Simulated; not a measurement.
Species: the plutonium ion Pu2+. Configuration: [Hg] 5f6 6p4 7s2 (not the ground configuration). All-electron calculation, Dirac Kohn-Sham, PBE, spin-unpolarised, spherical densities, finite nucleus; open shells are shared between the two j in proportion to 2j + 1; Fermi nuclear charge, rms radius 5.8948 fm. Program: a radial shooting solver on a logarithmic mesh with Libxc functionals.

Normalised radial functions P(r) = r R(r) (large component), r in bohr:

```
   r/bohr * 6s1/2, o 6p3/2, + 5f5/2 (the largest magnitude, 1.02, reaches the edge; | marks zero, & curves that meet)
0.0008573                             & *
 0.000998                             & *
 0.001171                             & *
 0.001363                             & *
   0.0016                             & *
 0.001863                             &  *
 0.002186                             &  *
 0.002565                             &  *
 0.002986                             &  *
 0.003504                             &  *
 0.004079                             &   *
 0.004787                             +o  *
 0.005573                             +o  *
  0.00654                             +o *
 0.007614                             +o *
 0.008935                             +o *
  0.01049                             + &
  0.01221                             +*o
  0.01432                             &  o
  0.01668                            *+  o
  0.01957                           * +   o
  0.02278                          *  +   o
  0.02673                         *   +   o
  0.03112                        *    +   o
  0.03652                        *    +   o
  0.04286                        *    |+ o
   0.0499                          *  |+o
  0.05856                            *o+
  0.06817                           o | &
     0.08                         o   |  + *
  0.09313                        o    |   +  *
   0.1093                       o     |     +*
   0.1272                        o    |     * +
   0.1493                          o  | *      +
   0.1752                         *   |o         +
    0.204                     *       |    o      +
   0.2394                   *         |       o   +
   0.2787                    *        |       o  +
    0.327                          *  |     o +
   0.3807                             |o + *
   0.4467                       o  +  |           *
   0.5201                  o +        |              *
   0.6103             +  o            |           *
   0.7162        +          o         |  *
   0.8338     +               *    o  |
   0.9785    +     *                  |     o
    1.139    *+                       |              o
    1.337  *    +                     |                    o
    1.556     *     +                 |                       o
    1.826           *  +              |                     o
    2.126                 *+          |                 o
    2.495                     +*      |            o
    2.928                        + *  |       o
    3.408                          + *|    o
        4                           + * o
    4.656                            +*o
    5.464                             &
    6.361                             &
    7.465                             &
     8.69                             &
     10.2                             &
```

6s1/2: eigenvalue -69.620 eV, 5 radial nodes at r = 0.0148, 0.0613, 0.158, 0.346, 0.749 bohr, <r> = 1.40 bohr, 90 % of the charge inside 1.99 bohr. 6p3/2: eigenvalue -39.713 eV, 4 radial nodes at r = 0.0606, 0.170, 0.389, 0.878 bohr, <r> = 1.78 bohr, 90 % of the charge inside 2.55 bohr. 5f5/2: eigenvalue -23.292 eV, 1 radial node at r = 0.416 bohr, <r> = 1.29 bohr, 90 % of the charge inside 2.05 bohr.

Cost: the run behind this needed 0.25 s on one thread (processor not recorded).
